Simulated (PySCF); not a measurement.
C6H11F3N (charge +1).
Numbering: `[CH3:1][NH2+:2][C@H:3]1[CH2:4][C@@H:5]([C:6]([F:7])([F:8])[F:9])[CH2:10]1` (hydrogens: H11, H12, H13 on C1; H14, H15 on N2; H16 on C3; H17, H18 on C4; H19 on C5; H20, H21 on C10)

Computed by this run: PBE0-D3(BJ)/def2-SVP geometry optimisation, gas phase (PySCF); density fitting, grid level 1; the optimiser is geomeTRIC in internal coordinates, started from a GFN2-xTB structure with every atom displaced at random (about 0.01 Å).

Step 0: E = -16007.1461 eV
```
atom  x, y, z in Å  |  force x, y, z in eV/Å
C1      2.5779   -0.0855   -0.5095   -1.497   1.783   0.222
N2      1.3249   -0.6942    0.0141    0.311   0.199   0.060
C3      0.5077    0.2054    0.8854    1.040   0.152   0.993
C4     -0.2790    1.2388    0.1156   -1.724  -0.034   0.515
C5     -1.6007    0.4596    0.4701    0.526   0.124  -0.092
C6     -2.2024   -0.2763   -0.7029    0.222  -0.401   0.117
F7     -2.7082    0.5290   -1.6103   -0.146   0.110   0.040
F8     -1.2071   -0.9898   -1.3438   -0.180  -0.011   0.184
F9     -3.1197   -1.1564   -0.3105    0.341   0.315  -0.224
C10    -0.7698   -0.4469    1.4168   -0.282   0.328  -1.259
H11     3.2158    0.2017    0.3133    0.403  -0.083   0.483
H12     2.3099    0.8441   -1.0578    0.030  -0.394   0.216
H13     3.0466   -0.7352   -1.1912    0.840  -1.244  -0.946
H14     1.5678   -1.5295    0.5540   -0.061  -0.210   0.009
H15     0.7294   -1.0048   -0.7684   -0.104  -0.088   0.040
H16     1.1919    0.6267    1.6658   -0.259  -0.398  -0.484
H17    -0.2758    2.2437    0.5490    0.203   0.034   0.084
H18    -0.1191    1.3226   -0.9416    0.400   0.134  -0.958
H19    -2.3949    1.0346    0.9540   -0.100   0.154   0.023
H20    -0.8973   -1.5052    1.2238    0.053  -0.657   0.019
H21    -0.9691   -0.2599    2.4517   -0.016   0.187   0.958
```

**Question.** Estimate the geometry and energy of step 1. (The exact step hangs on the optimiser's Hessian estimate; all steps are aligned on step 0, rigid shifts and turns removed.)

**Answer.** E = -16007.2981 eV, largest force 0.443 eV/Å
```
atom  x, y, z in Å  |  force x, y, z in eV/Å
C1      2.4953   -0.0528   -0.5789    0.200  -0.301  -0.256
N2      1.3175   -0.6906    0.0539   -0.061  -0.013   0.029
C3      0.5172    0.2086    0.9417   -0.099  -0.041  -0.066
C4     -0.3173    1.2432    0.1611   -0.092  -0.148  -0.067
C5     -1.5984    0.4357    0.4812    0.131   0.089   0.027
C6     -2.1238   -0.2787   -0.7375   -0.045   0.248  -0.199
F7     -2.4875    0.5859   -1.6740    0.057  -0.042   0.009
F8     -1.1301   -1.0526   -1.2866    0.021  -0.038  -0.044
F9     -3.1298   -1.0801   -0.4823   -0.131  -0.178   0.186
C10    -0.7808   -0.4511    1.4435    0.002  -0.006   0.148
H11     3.2057    0.2517    0.1991    0.012  -0.037   0.006
H12     2.1670    0.8269   -1.1398   -0.060   0.076  -0.037
H13     2.9654   -0.7720   -1.2774   -0.094   0.216   0.269
H14     1.6101   -1.5135    0.5965    0.034   0.034  -0.009
H15     0.6751   -1.0550   -0.6685   -0.003   0.036  -0.013
H16     1.2032    0.5914    1.7067    0.063   0.043   0.033
H17    -0.2886    2.2410    0.6117   -0.018   0.036   0.050
H18    -0.1096    1.3470   -0.9160    0.116   0.078   0.079
H19    -2.4263    1.0021    0.9287   -0.015  -0.029  -0.020
H20    -0.8711   -1.5408    1.3086   -0.002   0.009   0.033
H21    -0.9644   -0.2242    2.5059   -0.013  -0.032  -0.158
```

The energy changes by -0.1520 eV. The first-order estimate −F·Δx gives -0.3786 eV and the mean of the old and new forces, exact on a quadratic surface, -0.1625 eV. The step makes an angle of 80° with the force vector and moves no atom by more than 0.237 Å.

What follows is the cost of the whole optimisation. Hardware: one thread, Intel Xeon Platinum 8488C (x86_64) (shared host). Cost: 2.8 min, 0.87 GiB resident at most.
